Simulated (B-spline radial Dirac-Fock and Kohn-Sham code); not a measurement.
Method: ΔSCF Dirac-Fock with Breit, self-energy and vacuum polarisation, finite nucleus, configuration average. Computed with a radial atomic solver. Correlation energy is missing from these numbers.

Q: Identify the element and charge state from the binding energies below (tabulated ground configuration; the least bound level is included).

```csv
level,binding energy (eV)
L1,22509.1
M3,5034.3
M4,4457.9
M5,4281.1
N4,1481.3
N5,1437.6
"O2,3",838.4
```

A: U²⁷⁺: Z = 92 with 65 electrons, [Kr] 4d10 4f14 5s2 5p3.

Q: Identify the element and charge state from the binding energies below (tabulated ground configuration; the least bound level is included).

```csv
level,binding energy (eV)
1s,78926.0
2p1/2,13802.7
2p3/2,12092.5
3p1/2,3551.1
3d5/2,2643.1
4d3/2,828.5
4f,564.0
```

A: Pt²⁰⁺: Z = 78 with 58 electrons, [Kr] 4d10 4f12. The hydrogen-like estimate √(E/Ry) = 76.2 for the K level lies 1.8 below Z (screening lowers it, relativity raises it); the outermost level, at 564.0 eV, points to the charge.

Q: An atom or ion in its tabulated ground configuration has these computed binding energies (the last is its least bound level). Which is it?

| level | binding energy (eV) |
| --- | --- |
| 1s | 137534.5 |
| 2s | 31070.5 |
| 2p1/2 | 30222.2 |
| 2p3/2 | 25230.0 |
| 3s | 11786.7 |
| 3p3/2 | 10143.9 |
| 3d | 9533.8 |

A: Bk⁷⁴⁺: Z = 97 with 23 electrons, [Ar] 3d5. The hydrogen-like estimate √(E/Ry) = 100.5 for the K level lies 3.5 above Z (screening lowers it, relativity raises it); the outermost level, at 9533.8 eV, points to the charge.

Q: Identify the element and charge state from the binding energies below (tabulated ground configuration; the least bound level is included).

```tsv
level	binding energy (eV)
2p3/2	8434.1
3s	3017.6
3p3/2	2677.1
3d3/2	2355.9
3d5/2	2324.1
4s	1352.7
4p	1247.3
```

A: Gd³¹⁺: Z = 64 with 33 electrons, [Ar] 3d10 4s2 4p3.
